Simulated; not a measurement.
Reactions of `O=C(O)C(F)(F)F`.

Program: an electronic-structure code. Geometries: PBE0-D4/def2-TZVP. ΔE: electronic, gas phase. CCSD(T)/CBS is the MP2 limit (def2-TZVPP, def2-QZVPP) plus CCSD(T) − MP2 in def2-TZVPP, frozen cores. This one scheme is used for every species, atoms too. DFT in def2-TZVPP. No spin–orbit coupling; open shells (•) take unrestricted orbitals. Spin–orbit coupling would lower the free atoms: a little for C, F, O. Bonds to Ge are less sure, by a few kJ/mol each and by 10 to 20 or more in all where they break to atoms, as the def2 sets lack core-valence functions. Scalar relativity is left out up to krypton. Each species was taken in one conformer, which may not be the lowest.

| reaction | r2SCAN-D4 (kJ/mol) | CCSD(T)/CBS(def2) (kJ/mol) |
| --- | --- | --- |
| `O=C(O)C(F)(F)F` + HCl → `O=C(Cl)C(F)(F)F` + H₂O | 48 | 44 |
| `O=C(O)C(F)(F)F` + CH₃OH → `COC(=O)C(F)(F)F` + H₂O | -19 | -24 |
| `O=C(O)C(F)(F)F` + `CC#N` → `N#CCC(F)(F)F` + `O=CO` | -3 | -11 |
| `O=C(O)C(F)(F)F` + CH₃SH → `CSC(=O)O` + `FC(F)F` | -43 | -40 |
| `O=C(O)C(F)(F)F` + GeH₄ → `O=[C](O)[GeH3]` + `FC(F)F` | -23 | -32 |
| `O=C(O)C(F)(F)F` → `O=[C]O`• + `F[C](F)F`• | 365 | 397 |
| `O=C(O)C(F)(F)F` + `OC(F)F` → `FC(F)OC(F)(F)F` + `O=CO` | 9 | 11 |
| `O=C(O)C(F)(F)F` → 2 C• + 3 F• + H• + 2 O• | 3527 | 3483 |

Largest T1 diagnostic: 0.022, for `O=[C]O`•.

Wall-clock times of runs on species here (2 to 11 atoms): PBE0-D4/def2-TZVPP single point (18 runs), 0.2 to 8 s each on 2 to 4 threads, plus one NVIDIA H100 GPU for one of the runs; CCSD(T)/def2-QZVPP single point (9 runs), 0.95 s to 8 min each on 2 to 4 threads. They ran on various AMD EPYC, Arm Neoverse and Intel Xeon processors (where recorded). Some hosts and some GPUs were shared with other jobs. The program was a development build.
